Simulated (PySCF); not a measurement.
First hyperpolarisability: `InChI=1S/C7H6N2SSe/c1-10-6-4-2-3-5-7(6)11-9-8-5/h2-4H,1H3`

Geometry (Å), atoms numbered from 1 in this order:
```xyz
17

C     3.3832    0.0659   -0.1726
S     2.2165    1.4257   -0.0227
C     0.6728    0.6149    0.1870
C     0.4762   -0.7654    0.2083
C    -0.8024   -1.3229    0.3817
C    -1.9185   -0.5217    0.5380
C    -1.7377    0.8682    0.5188
N    -2.7643    1.7804    0.6642
N    -2.4991    2.9835    0.6333
Se   -0.5933    3.2846    0.3726
C    -0.4580    1.4406    0.3455
H     3.4013   -0.5545    0.7352
H     3.1727   -0.5546   -1.0557
H     4.3682    0.5353   -0.2984
H     1.3264   -1.4377    0.0884
H    -0.9059   -2.4099    0.3915
H    -2.9202   -0.9302    0.6741
```

Method used: PySCF 2.14.0, quadratic response CAM-B3LYP/aug-cc-pVDZ first hyperpolarisability, Taylor convention, gas phase. Geometry: PBE0-D3(BJ)/def2-SVP.

The calculation is non-relativistic, which matters for the atoms heavier than Zn.

(1) What is the first hyperpolarisability, and how does it disperse?

(2) Which lowest excitations, dipole and polarisabilities go with it?

Results:

(1) In 10⁻³⁰ esu, Taylor convention; the vector part is βᵢ = ⅓ Σⱼ (βᵢⱼⱼ + βⱼᵢⱼ + βⱼⱼᵢ); β∥ is 3/5 of the vector part along the dipole, the dipole points from − to +:
| process | λ (nm) | β vector norm | β∥ | β HRS | depolarisation ratio |
| --- | --- | --- | --- | --- | --- |
| static β(0;0,0) | ∞ | 1.76 | 1.01 | 0.89 | 3.10 |
| second harmonic β(−2ω;ω,ω) | 1907 | 2.02 | 1.14 | 1.01 | 3.27 |
| Pockels β(−ω;ω,0) | 1907 | 1.84 | 1.05 | – | – |
| second harmonic β(−2ω;ω,ω) | 1064 | 2.86 | 1.54 | 1.37 | 3.71 |
| Pockels β(−ω;ω,0) | 1064 | 2.04 | 1.15 | – | – |

(2) S1 3.62 eV (f = 0.001); S2 3.88 eV (f = 0.047); S3 4.18 eV (f = 0.000); dipole 4.92 D; isotropic α 146.6 au static, 147.3 au at 1907 nm, 148.9 au at 1064 nm, 149.6 au at 953.5 nm, 157.4 au at 532 nm.

The PySCF run behind this (17 atoms in its input) took 2.2 min of wall time on one thread of Intel Xeon Platinum 8488C, with a peak memory of 1.6 GiB. The host was shared, so the time is rough.
